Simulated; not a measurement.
Starting geometry of a relaxation: C2H10OSi2 (intended: SMILES C[SiH2]C[SiH2]O), torsions set: C1-Si2-C3-Si4 = 0 deg, Si2-C3-Si4-O5 = 180 deg, H6-C1-Si2-C3 = 60 deg.

```xyz
15

C     -1.6519     0.9548    -0.3784
Si    -0.0237     0.8891    -1.2878
C      1.1304    -0.2860    -0.4077
Si     0.2775    -1.0074     1.0898
O      1.3373    -2.0880     1.9001
H     -1.4815     1.3095     0.6588
H     -2.1022    -0.0588    -0.3538
H     -2.3384     1.6525    -0.9004
H      0.5719     2.2331    -1.3189
H     -0.2507     0.4187    -2.6622
H      1.4210    -1.1046    -1.0975
H      2.0381     0.2637    -0.0845
H     -0.1030     0.0808     2.0025
H     -0.9305    -1.7307     0.6658
H      2.1057    -1.5266     2.1741
```
Charge 0, spin multiplicity 1.

Question: Where does a relaxation with PBE0/def2-TZVP, restricted take it?

Answer: After 39 energy evaluations the energy has fallen by 7.38 kcal/mol and the intended bonds are there. The end point (C1): minimum. The set torsions now read -70, 173, 61°.

Final geometry:
```xyz
15

C     -1.9415     0.7689    -0.9655
Si    -0.0930     1.0525    -1.0213
C      0.8620    -0.4250    -0.3622
Si     0.7160    -0.7266     1.4705
O      1.4178    -2.1411     1.9545
H     -2.2873     0.6063     0.0579
H     -2.2200    -0.1057    -1.5589
H     -2.4749     1.6326    -1.3693
H      0.2550     2.2610    -0.2199
H      0.3267     1.3191    -2.4268
H      0.5298    -1.3212    -0.8990
H      1.9204    -0.2777    -0.6085
H      1.3248     0.4295     2.1883
H     -0.7064    -0.8629     1.8697
H      2.3708    -2.2097     1.8905
```

Another start of this set ends 0.47 kcal/mol lower at this level (same bonds; that end against this one: another conformation, O–Si–C–Si torsions 62° against 173°; C1). Bonds are judged by distance (1.2 times the sum of covalent radii, 1.32 for bridging hydrogen, 1.5 where pieces are held stiffly; atoms across a flat four-ring of two O, N, S or halogen bridges, and doubly bridged s-block atoms, are not joined).
